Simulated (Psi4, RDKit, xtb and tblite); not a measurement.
Two geometries of C11H14O, SMILES c1(cc(ccc1)C(C)(C)C)C=O, relaxed at GFN2-xTB with one dihedral held; other torsions can differ between them too.

Structure A

```
26

C      1.6975    -0.9559     1.2243
C      1.4141    -0.2339    -0.1006
C      2.4711     0.8586    -0.2840
C      1.5368    -1.2208    -1.2699
C     -0.0015     0.3213    -0.0702
C     -0.2889     1.6741    -0.2062
C     -1.5950     2.1343    -0.1791
C     -2.6487     1.2566    -0.0124
C     -2.3805    -0.0991     0.1283
C     -3.4930    -1.0655     0.3204
O     -4.0866    -1.6355    -0.5506
C     -1.0709    -0.5541     0.0984
H      2.7152    -1.3399     1.2295
H      1.0196    -1.7912     1.3755
H      1.5841    -0.2681     2.0598
H      2.3319     1.3843    -1.2257
H      3.4601     0.4053    -0.2967
H      2.4412     1.5746     0.5340
H      2.5491    -1.6160    -1.3205
H      1.3143    -0.7198    -2.2096
H      0.8510    -2.0560    -1.1596
H      0.5031     2.3925    -0.3383
H     -1.7911     3.1905    -0.2911
H     -3.6681     1.6119     0.0044
H     -3.7508    -1.2328     1.3904
H     -0.8967    -1.6145     0.2039
```

Structure B

```
26

C     -1.6971    -0.9348     1.2296
C     -1.4151    -0.2287    -0.1040
C     -2.4600     0.8742    -0.2934
C     -1.5558    -1.2261    -1.2626
C      0.0070     0.3088    -0.0849
C      0.3093     1.6612    -0.1963
C      1.6206     2.1098    -0.1618
C      2.6665     1.2177    -0.0380
C      2.3866    -0.1419     0.0623
C      3.4899    -1.0943     0.3036
O      3.5753    -1.8277     1.2512
C      1.0681    -0.5780     0.0686
H     -2.7152    -1.3179     1.2412
H     -1.0181    -1.7673     1.3899
H     -1.5810    -0.2373     2.0564
H     -2.3127     1.3966    -1.2360
H     -3.4537     0.4313    -0.3074
H     -2.4257     1.5917     0.5231
H     -2.5741    -1.6064    -1.3057
H     -1.3294    -0.7390    -2.2090
H     -0.8834    -2.0709    -1.1441
H     -0.4760     2.3911    -0.3053
H      1.8233     3.1684    -0.2325
H      3.6895     1.5633    -0.0135
H      4.3140    -1.0246    -0.4391
H      0.8893    -1.6365     0.1814
```

Q: Which is lower in energy at the level Psi4 1.11 with B3LYP-D3(BJ)/def2-SVP // GFN2-xTB, and by how much?

A: B is lower, by 3.28 kcal/mol (dihedral C8–C9–C10–O11: 90° in A, 120° in B).

E(B) − E(A) in kcal/mol at the other levels, on the same two geometries: GFN2-xTB (xtb and tblite) -1.90; MMFF94 // GFN2-xTB (RDKit) -2.79; B3LYP/def2-SVP // GFN2-xTB (Psi4) -3.23.
